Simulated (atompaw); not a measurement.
## At (Z = 85) PAW (atompaw): all-electron and pseudo phase curves

```json
{
 "Element": "astatine (At)",
 "Generator": "atompaw 4.2.0.5",
 "Type": "PAW",
 "Functional": "PBEsol",
 "Relativity": "scalar-relativistic",
 "Frozen core": "[Xe] 4f14 5d10",
 "Valence charge": "7",
 "Reference configuration": "6s2 6p4.5 (charge +0.5)",
 "Partial waves": "6s (bound): rc 1.75 bohr; 6s channel at 2.15 Ry: rc 1.75 bohr; 6p (bound): rc 2.40 bohr; 6p channel at -0.05 Ry: rc 2.40 bohr; 6d channel at 0.1 Ry: rc 2.40 bohr",
 "Local potential": "troulliermartins scheme with l = 3 at -0.5 Ry, radius 1.90 bohr",
 "Core correction": "smooth core density matched at 2.00 bohr",
 "Augmentation charge": "sinc compensation charge, radius 2.25 bohr; PAW radius 2.40 bohr; waves and projectors: custom polynom2 7 10 vanderbiltortho"
}
```

The phase is arctan(r·u′/u) with u = r·R(r), unwrapped; energies in Ry, scanned from -4 to 5 Ry. A pole is an energy at which the radial function vanishes at the test radius. The pseudo phase is shifted by a multiple of π to meet the all-electron one at the reference energy, and phase errors are pseudo minus all-electron; the curves can meet again beyond the range given. Levels narrower than the energy grid can be missing from the lists of poles. n/a: not evaluated, since a narrow level or a reset projector energy made the automatic matching unsafe.

```
channel  radius (bohr)  reference energy (Ry)  poles, all-electron  poles, pseudo  unbroken range about the reference energy with phases within 0.05 rad  phase error 1 Ry above the reference energy (rad)
      s           2.40                  -1.73                -0.45          -0.45                                                        the whole range                                             -0.000
      p           2.40                  -0.77                 1.63           1.67                                                                    n/a                                                n/a
      d           2.40                   0.10          -3.12, 4.83           none                                                                    n/a                                                n/a
```

Note: ghost state, extra bound levels that the all-electron valence spectrum of the same l lacks: s at -1944.1 eV. A true bound ghost makes a file unfit for plane-wave use.

Phases in the p channel:

```csv
E (Ry),all-electron,pseudo
-4.00,1.305,1.305
-3.52,1.275,1.274
-3.04,1.232,1.232
-2.56,1.168,1.168
-2.08,1.058,1.058
-1.60,0.832,0.832
-1.12,0.256,0.256
-0.64,-0.693,-0.693
-0.16,-1.173,-1.173
0.32,-1.368,-1.368
0.80,-1.470,-1.471
1.28,-1.535,-1.569
1.76,-1.582,-4.721
2.24,-1.621,-4.760
2.72,-1.656,-4.795
3.20,-1.691,-4.829
3.68,-1.729,-4.866
4.16,-1.776,-4.910
4.64,-1.837,-4.968
```

The atompaw run behind this took 9 s on one thread (processor not recorded).
